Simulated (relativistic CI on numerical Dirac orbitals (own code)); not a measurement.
# Calculated levels, Fr53+

Calculated at this level of theory: Dirac-Coulomb-Breit CI, orbitals from a KLI potential per configuration, model QED, unscaled Slater integrals (own radial code, finite nucleus).

Configuration list (outside the closed core [Ar] 3d10): 4s2 4p4, 4s 4p5, 4s2 4p3 4d, 4p6, 4s2 4p3 4f, 4s 4p4 4d, 4s 4p4 4f, 4s2 4p2 4d 4f, 4p5 4d, 4s 4p3 4d2, 4p5 4f, 4s 4p3 4f2, 4p4 4d 4f, 4s2 4p3 5s, 4s2 4p2 4f 5s, 4s2 4p3 5p, 4p5 5s, 4s 4p3 4d 5s, 4s2 4p3 5d, 4s 4p4 5s, 4s2 4p3 5f, 4s 4p4 5p, 4s2 4p3 5g, 4p4 4f 5s, 4s 4p4 5d, 4s 4p4 5f, 4s2 4p3 6s, 4s2 4p2 4d2, 4s2 4p 4d3, 4s2 4p 4d2 4f, 4s 4p2 4d3, 4s 4p2 4d2 4f, 4s2 4p 4d2 5s, 4s2 4p2 4f2, 4s2 4p 4d 4f2, 4s2 4p 4f3, 4s 4p2 4d 4f2, 4s 4p2 4f3, 4s2 4p 4f2 5s, 4s2 4p2 5s2, 4s2 4p 4d 5s2, 4s2 4p 4f 5s2, 4s 4p2 4d 5s2, 4s 4p2 4f 5s2. Double excitations out of closed p, d and f shells are left out; levels of such configurations are missing from the list, as are those of other unlisted configurations, and high levels can miss mixing partners. These lack a partner that the ground configuration has and come out too high: 4s2 4p3 5p, 4s2 4p3 5d, 4s 4p4 5s, 4s2 4p3 5f, 4s 4p4 5p.

The lowest level is 4s2 4p4 3P_2, with 68 % of that term; Hund's rules for 4s2 4p4 give 3P with J = 2, in agreement.

```tsv
No.	Configuration	Term	J	E (Ry)	%	Landé g	Lifetime (s)
1	4s2 4p4	3P	2	0.0000	68	1.334	
2	4s2 4p4	1S	0	0.8428	64		1.12e-01
3	4p3(2P°) 4d	3D°	2	14.7121	32	1.046	4.54e-11
4	4p3(2P°) 4d	3P°	0	14.9957	62		3.17e-01
5	4p3(2P°) 4d	3D°	1	15.0584	33	1.111	1.95e-11
6	4p3(2P°) 4d	3F°	3	15.0963	28	1.091	2.89e-10
7	4s2 4p4	3P	1	16.3941	99	1.494	8.29e-09
8	4s2 4p4	1D	2	16.8063	68	1.150	1.58e-08
9	4p3(2P°) 4d	3F°	4	18.3139	50	1.254	1.87e-06
10	4p3(2D°) 4d	3D°	2	18.6676	33	1.241	3.47e-12
11	4p3(2P°) 4d	3D°	3	19.6885	42	1.203	9.73e-13
12	4p3(4S°) 4d	3D°	1	20.0518	35	1.054	1.57e-12
13	4s 4p5	3P°	2	26.5802	91	1.480	8.45e-13
14	4s 4p5	1P°	1	27.7701	51	1.176	4.71e-13
15	4p2(1S) 4d2(3F)	3F	2	29.9073	40	0.763	1.50e-11
16	4p3(2D°) 4d	3F°	2	30.6721	44	1.032	6.65e-11
17	4p3(2D°) 4d	3D°	1	30.6837	44	1.001	4.90e-12
18	4p3(4S°) 4d	5D°	0	30.7364	53		2.53e-11
19	4p2(3P) 4d2(1S)	3P	0	30.8157	58		1.16e-11
20	4p3(2D°) 4d	3G°	3	31.0414	33	1.076	1.74e-11
21	4p3(2D°) 4d	3G°	4	31.4084	50	1.049	4.31e-08
22	4p3(2P°) 4d	3F°	2	31.9434	67	0.807	4.37e-12
23	4p3(2D°) 4d	3D°	3	32.7958	41	1.186	2.15e-13
24	4p3(2D°) 4d	3P°	2	32.9292	33	1.261	1.85e-13
25	4p3(2D°) 4d	3S°	1	33.0698	37	1.527	1.62e-13
26	4s2 4p4	3P	0	33.5270	63		2.07e-09
27	4p3(2P°) 4d	3D°	1	33.7380	44	0.863	1.83e-13
28	4p2(1S) 4d2(3F)	3F	3	33.7896	30	1.076	2.67e-12
29	4p2(1S) 4d2(1G)	1G	4	34.0559	21	1.045	4.69e-12
30	4p3(2D°) 4d	3D°	3	34.1317	53	1.305	2.55e-11
```

Energies count from the lowest computed level; ° marks odd parity; lifetimes are radiative, by E1, M1, E2, M2, E3 decay to levels of this space only. Percentages are summed over parent terms; the parents shown are those of the largest component, closed shells are left out there.

The mean weight of the leading LS term, summed over parents, in these 30 levels is 49 %, and that of the leading jj configuration (from the same eigenvectors) 96 %, so jj coupling describes them better and the LS labels are nominal.

At this charge energies of transitions that change n are usually good to better than 1 %, and those within a shell (Δn = 0) to a few per cent.

LS names give the leading component of a level, which can be under half, so a name can repeat, a term be missing and a line seem to break the LS rules.

Cost: the run behind this took 40 s of wall time on one thread of Arm Neoverse N1. The host was shared with other jobs.
